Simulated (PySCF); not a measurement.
**Finite-field polarisability of Bi⁻ (bismuth, charge -1)**

[Xe] 4f14 5d10 6s2 6p4, high-spin 3P determinant. All numbers are calculated (PySCF 2.14, scalar relativity through the core potential, in aug-cc-pVTZ-PP with one added diffuse shell each of d, f type with ECP60MDF (6s5p5d3f, 67 functions)). Frozen: 5s2 5p6 5d10. Energy changes in a uniform field (μhartree):

| axis | F (au) | HF | MP2 | CCSD | CCSD(T) |
| --- | --- | --- | --- | --- | --- |
| x | 0.0013 | -106.370 | -115.165 | -114.381 | -117.629 |
| x | 0.0026 | -426.011 | -461.257 | -458.201 | -471.259 |
| y | 0.00098 | -100.060 | -99.803 | -103.762 | -106.326 |
| y | 0.00196 | -402.267 | -397.349 | -415.788 | -425.783 |
| z | 0.0013 | -106.370 | -115.165 | -114.381 | -117.629 |
| z | 0.0026 | -426.011 | -461.257 | -458.201 | -471.259 |

(1) Derive α along x at CCSD(T) from the two fields.

(2) And the mean polarisability at each level?

The polarisability of an anion needs two sets of diffuse s and p functions; this basis lacks them, so these values show the method and not the converged property.

Spin-orbit coupling is strong in this species (close to jj coupling), so the high-spin LS determinant is a model state, not a physical level.

## Answers

(1) With ΔE = −αF²/2 − γF⁴/24, α = −(16 ΔE(F) − ΔE(2F))/(6F²) = 139.1 bohr³.

(2) HF 153.2, MP2 160.2, CCSD 162.2, CCSD(T) 166.5 bohr³.
